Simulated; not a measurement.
CH3Se2, charge -1, singlet, at a GFN2-xTB geometry (a state made from the parent by changing its charge) (a gas-phase anion, which may not be bound at this level). Base run: HF/def2-SV(P) run with an electronic-structure code.

Here is a job for the program.
Input:
```yaml
crystal:
  periodic: [false, false, false]
  atoms:
    - {symbol: C, position_ang: [-2.10139081, -0.41470336, 0.07274637]}
    - {symbol: Se, position_ang: [-0.57385722, 0.81486359, -0.08153348]}
    - {symbol: Se, position_ang: [1.15377008, -0.68584014, 0.05986510]}
    - {symbol: H, position_ang: [-2.03402673, -0.93766532, 1.02503713]}
    - {symbol: H, position_ang: [-3.01751918, 0.17020105, 0.02080586]}
    - {symbol: H, position_ang: [-2.05714656, -1.13111290, -0.74559625]}
basis:
  gaussian:
    orbitals: def2-SV_P_.json
hamiltonian:
  xc: hf
total_charge: -1
```
The basis file holds def2-SV(P) in the JSON format of the Basis Set Exchange.

Variants of this job, named by their change:

```csv
change,ΔE vs base (kcal/mol)
base,0.000
fitting.mean_field = cc-pVTZ-JKFIT,0.013
accuracy = high,-0.004
"point_charge = charge:1.0 position_ang:1.3182, 2.3511, -4.0065",-70.1
"point_charge = charge:-1.0 position_ang:-3.7055, -2.5974, -4.5639",47.46
nuclear_model = gaussian,14.14
"point_charge = charge:0.5 position_ang:-3.5134, 2.3397, -4.4",-25.90
lower_state_search = off,0.000
forces = on,0.000
fitting.mean_field = def2-universal-JKFIT,0.064
lower_state_search = full,0.000
```

A gas-phase anion may not be bound at this level; its values then depend on the basis.
